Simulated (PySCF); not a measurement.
## Computed properties of Al(Cl)2(Me)(OH2) (CH5AlCl2O), SMILES O.[CH3][Al]([Cl])[Cl] (of its parts, which are bonded in the computed structure), neutral, multiplicity 1

Al(Cl)2(Me)(OH2) (CH5AlCl2O), SMILES O.[CH3][Al]([Cl])[Cl] (of its parts, which are bonded in the computed structure), neutral, multiplicity 1. Geometry: ωB97X-D3(BJ)/def2-SVP. The structure was generated by enumeration; whether it is a known compound was not checked. One conformer was computed; it need not be the lowest. All values are computed for the isolated molecule unless a solvent is named; none is compared with measurement here.

**Structure.** The optimised structure has Cs symmetry. All 24 harmonic modes at ωB97X-D3(BJ)/def2-SVP (PySCF) are real, so it is a minimum.

**Vibrations.** The strongest infrared lines (harmonic, unscaled, degenerate partners summed) lie at 570 cm⁻¹ (306 km/mol, H 74 %, O 17 %), 3849 cm⁻¹ (194 km/mol, H 93 %), 743 cm⁻¹ (181 km/mol, H 65 %, Al 20 %, C 9 %). The softest mode is at 86 cm⁻¹ and the zero-point energy is 40.8 kcal/mol.

**Electronic structure.** B3LYP/def2-TZVP (PySCF) places the frontier levels at -8.00 and -0.81 eV, a gap of 7.19 eV, and gives a dipole moment of 3.92 D and a mean polarisability of 66.1 bohr³. PBE/def2-TZVP (PySCF) at the same geometry gives -6.93 and -1.31 eV, so its gap is 1.57 eV narrower. An orbital gap is neither the optical nor the fundamental gap.

**Excitations.** TDA-M06-2X/def2-SVPD (PySCF) has S1 at 6.96 eV (178 nm, f = 0.115, bright); the most intense of the 10 singlets computed lies at 7.88 eV (f = 0.16). T1 (TDA) is at 6.74 eV, 0.22 eV under S1. TDA-PBE/def2-SVPD (PySCF) puts S1 at 5.50 eV. No vertical singlet excitation falls in the visible range (under 3.1 eV).

**NMR.** GIAO shifts at PBE0/pcSseg-1 (PySCF) (non-relativistic, atoms alike by connectivity averaged): ¹³C at -9.2 ppm against TMS; ¹H from -0.1 to 3.7 ppm against TMS. Without spin–orbit terms, shifts of atoms bonded to Cl or Br come out too high.
